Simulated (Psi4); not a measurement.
CH₂N (SMILES C#[NH+]), charge +1, singlet, geometry from GFN2-xTB.

Psi4 was given this input:
```
memory 2 GB

molecule {
1 1
  C    -0.00000000   -0.00000000   -0.60033760
  N     0.00000000    0.00000000    0.53266898
  H    -0.00000000   -0.00000000   -1.67489223
  H     0.00000000    0.00000000    1.54823496
}

set basis def2-svpd
set scf_type pk
set puream true
set d_convergence 1e-8
set dft_radial_points 99
set dft_spherical_points 590

energy('b97m-v')
print_variables()
```

Q: What number of basis functions does B97M-V/def2-SVPD in Psi4 give?

A: 56

Q: Estimate the nuclear repulsion energy that B97M-V/def2-SVPD returns for this input.

A: 29.5385 Eh

Q: What total energy does B97M-V/def2-SVPD give?

A: -93.6199 Eh

Q: Roughly what does it cost on one core?

A: roughly 80 core-seconds.
